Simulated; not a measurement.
The input (input.yaml):

```yaml
crystal:
  periodic: [false, false, false]
  atoms:
    - { symbol: Al, position_ang: [0.0, 0.0, 0.0] }
    - { symbol: "N", position_ang: [0.0, 0.0, 2.27] }
    - { symbol: H, position_ang: [-0.877, -0.2713, 2.8] }
    - { symbol: H, position_ang: [0.877, 0.2713, 2.8] }
    - { symbol: O, position_ang: [1.5415, 0.0, -0.89] }
    - { symbol: H, position_ang: [1.8414, -0.9519, -1.0449] }
    - { symbol: O, position_ang: [-1.5415, 0.0, -0.89] }
    - { symbol: H, position_ang: [-2.0512, -0.8467, -0.6815] }
    - { symbol: H, position_ang: [-0.2326, 1.7497, 0.5865] }
    - { symbol: H, position_ang: [-0.1826, 1.3735, 1.5699] }
basis:
  gaussian: { orbitals: def2-SVP }
hamiltonian:
  xc: { name: BHLYP }
  dispersion: d4
relax:
  f_tol: 0.15
  max_steps: 25
  restrain:
    - { distance: [0, 8], at: 1.56, k: 30.0 }
    - { distance: [9, 1], at: 1.06, k: 30.0 }
    - { distance: [0, 1], at: 3.12, k: 30.0 }
    - { distance: [9, 8], at: 1.86, k: 30.0 }
```

Command:

```bash
$ dft run input.yaml --threads 2 --pin off --max-ram 3072MiB --backend cpu --events-out ev --progress --plain --runs-dir out
```

Hardware: 2 threads of Arm Neoverse V1, with other jobs on the host.

Task: Roughly how long does this run take, and how much memory?

Result: 36 s, with a peak of 0.17 GiB, for 11 ionic steps.
